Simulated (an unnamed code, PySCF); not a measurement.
Breaking the O5–H6 bond in H5InO (SMILES O.[InH3]) (multiplicity 1 held, fragments rigid). Energies count from the point at 0.965 Å.
Geometry at that point (charge 0, multiplicity 1):
```xyz
7

In    -0.361     0.173    -0.054
H     -0.821     0.512     1.579
H      0.369     1.417    -1.029
H     -0.946    -1.265    -0.843
O      1.836    -0.874     0.376
H      2.538    -0.386    -0.071
H      1.859    -1.772     0.026
```

U- levels take the lowest unrestricted solution at each point, which mixes spins at long bonds. Active spaces are followed from a long bond inwards. Left out are points that failed, MP2 points in a non-variational dive below the minimum, coupled-cluster points behind a sign of a changed root (a jump of the amplitudes, or a one-step jump against full CI or MRCI), small-basis points behind a change of solution, and semi-empirical points at long bonds. Curves can end on different states.

Cores are frozen in the correlated methods. Filled d and f shells under p-block atoms count as core. Rows in LANL2DZ carry no dispersion term and start afresh at each structure. LANL2DZ brings its own core potentials from Na on.

Programs: unnamed code (Gaussian basis) for Hartree–Fock, density functionals and correlated methods; PySCF for LANL2DZ rows. Each number belongs to the level named beside it. In def2 rows elements past Kr take small-core potentials, without spin–orbit coupling.

Energies in kcal/mol.

```csv
R (Å),U-HF/LANL2DZ,R-BP86/LANL2DZ,U-r2SCAN/def2-TZVPP,"SC-NEVPT2 on CASSCF(4,3)/def2-TZVPP","FIC-MRCISD+Q on CASSCF(4,3)/def2-TZVPP"
0.772,35.8,43.1,34.8,37.2,34.1
0.868,6.4,10.1,6.6,8.6,6.1
0.965,0.0,0.0,0.0,0.0,0.0
1.061,5.7,2.0,4.7,4.0,5.0
1.158,17.4,10.1,15.0,14.2,15.6
1.302,39.5,27.1,34.7,34.0,35.5
1.447,61.6,45.4,55.2,54.8,55.9
1.688,79.0,73.3,85.4,85.0,84.7
1.929,84.5,95.6,102.6,106.0,104.6
2.219,86.3,114.1,112.4,119.9,117.5
2.605,86.4,left out,117.3,126.7,123.6
3.087,86.3,left out,119.0,128.4,125.1
```

Doubts at one or more of the structures used: a spin-contaminated determinant (U-HF/LANL2DZ, U-r2SCAN/def2-TZVPP); active orbitals that take no part (SC-NEVPT2 on CASSCF(4,3)/def2-TZVPP, FIC-MRCISD+Q on CASSCF(4,3)/def2-TZVPP).

The unnamed code is an electronic-structure program.
